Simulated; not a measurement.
A set of 12 reactions (ligand exchange), with CCSD(T)/CBS values in kJ/mol:

```
                                                                       reaction     ΔE
                                     `OB(O)CF` + `C[SeH]` → `C[Se]B(O)O` + `CF`  -74.7
                       `[F][AlH][O][SiH3]` + H₂Se → `[F][AlH][SeH]` + `O[SiH3]`   41.7
           `CN(C)[NH][Ga]([CH3])[CH3]` + H–F → `[CH3][Ga]([CH3])[F]` + `CN(C)N`  -48.8
                              `[Cl][GaH][Cl]` + `NCN` → `NC[NH][GaH][Cl]` + HCl   60.1
`O[SiH]([SiH3])O[SiH3]` + `C=N[SiH2]N` → `C=N[SiH2]N[SiH3]` + `O[SiH](O)[SiH3]`   46.3
                              `C[SiH2]BO[SiH3]` + H₂S → `C[SiH2]BS` + `O[SiH3]`   24.5
                                           `S[Si]Cl` + CH₃SH → `CS[Si]Cl` + H₂S   -0.1
                      `N=CC[SiH3]` + `C=C[SiH2]N` → `C=C[SiH2]N[SiH3]` + `CC=N`  -62.3
                       `F[SiH2][NH][AlH2]` + `BO` → `BO[SiH2]F` + `[NH2][AlH2]`  -24.0
                                        `N[SiH2]CBS` + H–F → `FBS` + `C[SiH2]N`  -98.8
                                                `NB(O)O` + NH₃ → `NB(N)O` + H₂O   35.0
                `[SiH3]OB1N[SiH2]1` + `CB(O)F` → `CB(F)O[SiH3]` + `OB1N[SiH2]1`   12.6
```

Gas-phase electronic energies from the program, PBE0-D4/def2-TZVP geometries. CCSD(T)/CBS is the MP2 limit (def2-TZVPP, def2-QZVPP) plus CCSD(T) − MP2 in def2-TZVPP, frozen cores. Small cases extrapolate CCSD(T) itself. DFT in def2-TZVPP. B3LYP here is the variant with VWN-RPA as its local correlation; programs differ in this. For Ga, Se outer-core shells are correlated without core-valence functions, which leaves a few kJ/mol of doubt a bond. Scalar relativity is left out up to krypton. One conformer a species, not always the lowest.

Question: Give the mean, mean absolute and largest difference (level minus CCSD(T)/CBS, kJ/mol) for: r2SCAN-D4, PBE0-D4, ωB97X-V, ωB97M-V, PBE, r2SCAN, B3LYP, HF/def2-TZVPP, SCS-MP2/def2-TZVPP, CCSD/def2-TZVPP, CCSD(T)/def2-TZVPP, MP2/def2-QZVPP, SCS-MP2/def2-QZVPP, MP2/CBS(def2). (An estimate is asked.)

Answer: the program gave:
```tsv
level	mean	mean absolute	largest
r2SCAN-D4	-1.0	4.4	-15.9
PBE0-D4	-0.1	4.2	9.1
ωB97X-V	0.0	4.8	-17.0
ωB97M-V	0.4	4.5	-14.4
PBE	-1.7	7.3	-18.7
r2SCAN	-1.4	5.1	-19.4
B3LYP	-1.0	8.4	-26.8
HF/def2-TZVPP	-0.1	16.4	-37.5
SCS-MP2/def2-TZVPP	-0.1	3.3	-7.8
CCSD/def2-TZVPP	0.8	3.7	-8.4
CCSD(T)/def2-TZVPP	0.5	1.8	4.5
MP2/def2-QZVPP	-0.5	1.9	-7.2
SCS-MP2/def2-QZVPP	-0.4	3.0	-5.9
MP2/CBS(def2)	-0.7	2.5	-8.1
```

The largest T1 diagnostic in the set is 0.014, for `S[Si]Cl` (customary mark 0.02).

CCSD(T)/CBS is a level of theory with its own doubt, and the functionals carry their triple-zeta basis error, so these figures describe this set and don't rank the functionals.

Wall-clock times of runs on species here (2 to 20 atoms): PBE0-D4/def2-TZVPP single point (45 runs), 0.15 to 10 s each on 2 to 4 threads, plus one NVIDIA H100 GPU for one of the runs; B97M-V/def2-TZVPP single point (39 runs), 0.45 to 22 s each on 2 to 4 threads, plus one NVIDIA H100 GPU for one of the runs; CCSD(T)/def2-TZVPP single point (45 runs), 0.25 s to 11 min each on 2 to 4 threads, plus one NVIDIA H100 GPU for 9 of the runs; PBE0-D4/def2-TZVP vibrational analysis (38 runs), 0.8 s to 5.3 min each on 2 to 4 threads, plus one NVIDIA H100 GPU for 2 of the runs. They ran on various AMD EPYC, Arm Neoverse and Intel Xeon processors (where recorded). Some hosts and some GPUs were shared, so the times are rough. The program was a development build.
